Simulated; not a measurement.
Question: Rg, configuration [Rn] 5f14 6d8 7s1 7p2 (a chosen configuration; the ground configuration is not known). Calculated with a radial shooting solver on a logarithmic mesh with Libxc functionals: Dirac Kohn-Sham, LDA (Slater exchange, Perdew-Wang correlation), spin-unpolarised, spherical densities, point nucleus; open shells fill j = l - 1/2 first.

Spin-orbit splittings of the eigenvalues, e(l+1/2) - e(l-1/2), with zeta = 2 splitting/(2l+1) and mean radii in bohr:

shell  occ.  splitting (eV)  zeta (eV)  <r> j=l-1/2  <r> j=l+1/2
2p        6           10340       6896      0.03182      0.04509
3p        6            2497       1665       0.1003       0.1239
3d       10           429.1      171.6       0.1056       0.1121
4p        6           708.7      472.5       0.2283       0.2718
4d       10           114.8      45.92       0.2632       0.2747
4f       14           33.64      9.612       0.2541       0.2595
5p        6           202.1      134.7       0.4691       0.5554
5d       10               ?          ?       0.5889       0.6150
5f       14           5.835      1.667       0.7232       0.7410
6p        6           40.80      27.20        1.019        1.257
6d        8           3.045      1.218        1.682        1.823
7p        2           2.724      1.816        3.128        4.455

Estimate the 5d splitting.

Answer: 28.53 eV (zeta = 11.41 eV).

Timing: the run behind this took 0.24 s on one thread of Intel Xeon Platinum 8559C. The host was shared with other jobs.
